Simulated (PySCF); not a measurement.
Simulated Si 2p region for `CN([SiH3])[SiH2]O`, binding energy against the vacuum level.

Every computed line was given a Gaussian of 1.0 eV full width at half maximum and an area set by the number of equivalent atoms (split 2:1 within a doublet); the highest printed point is 100. Method used: delta-SCF UKS SCAN, pcX-2 on the ionised atom, pcseg-1 elsewhere, spin-free X2C in PySCF.

```
binding energy (eV)  intensity
              105.4          0
              105.5          0
              105.6          1
              105.7          1
              105.8          2
              105.9          4
              106.0          6
              106.1         10
              106.2         15
              106.3         22
              106.4         31
              106.5         42
              106.6         53
              106.7         65
              106.8         76
              106.9         86
              107.0         94
              107.1         99
              107.2        100
              107.3         98
              107.4         94
              107.5         87
              107.6         79
              107.7         70
              107.8         60
              107.9         50
              108.0         41
              108.1         32
              108.2         24
              108.3         18
              108.4         13
              108.5          9
              108.6          6
              108.7          3
              108.8          2
              108.9          1
              109.0          1
              109.1          0
              109.2          0
              109.3          0
```

Problem. How many maxima does the curve show, and how many computed lines lie under it?

Solution. The curve has 1 maximum (at 107.2 eV). Under it lie 4 lines from 2 inequivalent silicon sites, each drawn as a 2p3/2, 2p1/2 pair. At this width some lines have no maximum of their own.

Problem. Decompose the envelope and assign each component. Numbering: `[CH3:1][N:2]([SiH3:3])[SiH2:4][OH:5]`.

Solution. 
```csv
position (eV),relative area,line,atoms,environment
106.87,0.67,Si 2p3/2,Si3,SiH3 silicon
107.22,0.67,Si 2p3/2,Si4,oxygen-bound silicon
107.50,0.33,Si 2p1/2,Si3,SiH3 silicon
107.85,0.33,Si 2p1/2,Si4,oxygen-bound silicon
```

Problem. What are the centre and the root-mean-square width of the whole band?

Solution. The area-weighted mean of the lines is 107.26 eV. Their own spread about it is 0.34 eV (rms) and each Gaussian has σ = 1.0/2.355 = 0.42 eV; the variances add, which gives 0.55 eV.

The listed Si 2p3/2 values span 0.35 eV, from Si3 (bonded to N and 3 H) to Si4 (bonded to O, N and 2 H). Summing the Pauling electronegativity differences to the bonded atoms, each weighted by its formal bond order, gives +2.04 for the lowest site and +3.28 for the highest.

Shake-up satellites, vibrational structure and lifetime widths aren't simulated. The 2p values add to the ΔSCF energy of one spin-free hole a correction within the shell (spin–orbit coupling, ligand field). 2p1/2 minus 2p3/2 (ligand field included): Si 0.62 eV. Isolated species at its GFN2-xTB geometry (one conformer only).

The run took 68 s on an Arm Neoverse V1 with one thread, no GPU, on a shared host, and the process peaked at 0.64 GiB of memory.

The values belong to the conformer `[CH3:1][N:2]([SiH3:3])[SiH2:4][OH:5]`: C1–N2–Si4–O5 -173°, H–O5–Si4–N2 47°.
